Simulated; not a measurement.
Reaction (ligand exchange at a Ge–C bond): `N#[C][GeH2][SH]` + H₂S → `[SH][GeH2][SH]` + `C#N`

Isolated molecules relaxed with PBE0-D4/def2-TZVP; ΔE leaves out vibrations. CCSD(T)/CBS is the MP2 limit (def2-TZVPP, def2-QZVPP) plus CCSD(T) − MP2 in def2-TZVPP, frozen cores. This one scheme is used for every species. For Ge outer-core shells are correlated without core-valence functions, which leaves a few kJ/mol of doubt a bond. Scalar relativity is left out up to krypton. Each species was taken in one conformer, which may not be the lowest.

| species | CCSD(T)/CBS(def2) energy (Eh) |
| --- | --- |
| `N#[C][GeH2][SH]` | -2568.44773 |
| H₂S | -398.97279 |
| `[SH][GeH2][SH]` | -2874.10944 |
| `C#N` | -93.32098 |

(1) Work out ΔE.

Largest T1 diagnostic among the species: 0.014.

Results:

(1) ΔE = (-2874.10944) + (-93.32098) − (-2568.44773) − (-398.97279) = -0.00990 Eh = -0.27 eV.

At CCSD(T), def2-SVP lies +0.06 eV from the extrapolated value and def2-TZVPP +0.06 eV. Leaving LDA and LC-ωPBE aside and taking each functional with its dispersion term where it has one, the values, not all of them listed here, spread over 0.08 eV, from PBE-D4 to CAM-B3LYP-D4.

Wall times of runs on species here (3 to 7 atoms): PBE-D4/def2-TZVPP single point (4 runs), 0.2 to 1.6 s each; PBE0-D4/def2-TZVP vibrational analysis (4 runs), 2.9 to 61 s each. They ran on 2 to 4 threads of Arm Neoverse V2 or Intel Xeon 6975P-C (where recorded). Some hosts were shared, and the program was a development build.
